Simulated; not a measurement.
Values are calculated unless marked as measured or tabulated.
Question: The mean radii <r> (bohr) of the occupied orbitals of an atom or ion are listed with their occupations. Level of theory: scalar-relativistic Kohn-Sham, BLYP, spin-polarised, spherical densities, finite nucleus; Fermi nuclear charge, rms radius of each element as measured or else 0.836 A^(1/3) + 0.57 fm (a radial shooting solver on a logarithmic mesh with Libxc functionals).

orbital  occ.      <r>
1s down     1  0.01220
1s up       1  0.01220
2s up       1  0.05115
2s down     1  0.05115
2p up       3  0.04872
2p down     3  0.04872
3s up       1   0.1322
3s down     1   0.1322
3p up       3   0.1382
3p down     3   0.1382
3d up       5   0.1262
3d down     5   0.1262
4s up       1   0.2841
4s down     1   0.2841
4p up       3   0.3093
4p down     3   0.3093
4d up       5   0.3197
4d down     5   0.3197
4f up       7   0.3100
4f down     7   0.3100
5s up       1   0.5779
5s down     1   0.5769
5p up       3   0.6544
5p down     3   0.6531
5d up       5   0.7546
5d down     5   0.7536
6s up       1    1.242
6s down     1    1.251
6p up       3    1.523
6p down     3    1.541
5f up       7    1.045
5f down     2    1.061

Name the element and its charge. Open shells, if any, are filled with parallel spins first.

Answer: Z = 99, einsteinium, charge +4: Es4+ in [Rn] 5f9. The 1s radius gives Z: for a bare nucleus <r> = (2 gamma + 1)/(2Z) with gamma = sqrt(1 - (Z/c)^2), 0.01203 bohr for Z = 99, and screening makes it slightly larger (0.01220 here). The occupations add up to 95, and the charge is Z minus that.

Run time: the calculation behind this needed 0.47 s of wall time on one thread (processor not recorded).
